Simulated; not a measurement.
Stepwise reaction of `N#C[SiH2]Cl` with hydrogen fluoride, as a gas-phase model of exchange steps in deposition or etching. ΔE in kJ/mol; ΔG adds harmonic PBE0-D4 terms to CCSD(T)/CBS, at 1 bar.

Computed with an electronic-structure code on PBE0-D4/def2-TZVP structures; ΔE is electronic, products minus reactants. CBS: MP2 limit from def2 TZ/QZ plus the TZ coupled-cluster correction, frozen cores. This one scheme is used for every species. Functionals use def2-TZVPP. B3LYP here is the variant with VWN-RPA as its local correlation; programs differ in this.

```csv
step,reaction,PBE-D4,B3LYP-D4,ωB97M-V,CCSD(T)/CBS,ΔG(400 K)
2,`N#C[SiH](F)Cl` + H–F → `N#C[Si](F)(F)Cl` + H₂,-119.0,-126.2,-127.0,-123.0,-123.4
```

(1) Give the row of step 1, `N#C[SiH2]Cl` + H–F → `N#C[SiH](F)Cl` + H₂. (An estimate is asked.)

(2) By hand: ΔE of the 2 steps together at CCSD(T)/CBS.

Answers

(1) The calculation gave: 
```csv
step,reaction,PBE-D4,B3LYP-D4,ωB97M-V,CCSD(T)/CBS,ΔG(400 K)
1,`N#C[SiH2]Cl` + H–F → `N#C[SiH](F)Cl` + H₂,-111.6,-119.1,-119.5,-115.5,-115.9
```

(2) (-115.5) + (-123.0) = -238.5 kJ/mol, or -119.2 kJ/mol a step.

In ΔE each step is lower than the one before. All are downhill at CCSD(T)/CBS. ΔG lies between -123.4 and -115.9 kJ/mol a step. PBE-D4 differs from CCSD(T)/CBS by 3.9 to 4.0 kJ/mol a step. Isolated molecules leave out the surface, adducts and barriers. Largest T1 diagnostic: 0.012.

Wall times of runs on species here (2 to 6 atoms): PBE-D4/def2-TZVPP single point (5 runs), 0.1 to 2.1 s each; B3LYP-D4/def2-TZVPP single point (5 runs), 0.1 to 3.6 s each; PBE0-D4/def2-TZVP relaxation (5 runs), 0.15 to 24 s each; PBE0-D4/def2-TZVP vibrational analysis (5 runs), 0.15 to 75 s each. They ran on 2 to 4 threads of Arm Neoverse V2 (where recorded). Some hosts were shared with other jobs. The program was a development build.
